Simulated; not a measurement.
The gradient vanishes at this geometry of GeH4 (point group D4h).

```xyz
5

Ge     0.0000     0.0000     0.0000
H      1.6071     0.0000     0.0000
H      0.0000     1.6071     0.0000
H     -1.6071     0.0000     0.0000
H      0.0000    -1.6071     0.0000
```
Charge 0, spin multiplicity 1.

Q: Is this stationary point a minimum or a saddle point for frozen-core MP2/def2-TZVP, restricted as run? Give the evidence from the Hessian.

A: First-order saddle, 2896i cm⁻¹. Vibrational wavenumbers (cm⁻¹): 2896i, 891, 1082, 1082, 1364, 1630 (the lowest ones). The lowest imaginary mode moves mainly H2, H3, H4, H5. Stepping along it and relaxing lowers the energy by 427.9 kJ/mol: the bonds are kept, in a shape that is tetrahedral (that point against this one: Ge–H 1.52 against 1.61 Å; sorted bond angles differing by up to 71°), and the point group is then Td (minimum). At the first point: An imaginary wavenumber of thousands of cm⁻¹ is unusually large for an out-of-plane bend; such a value often comes from a determinant near an instability or a nearby crossing of states, though the mean-field solution here tests as stable.
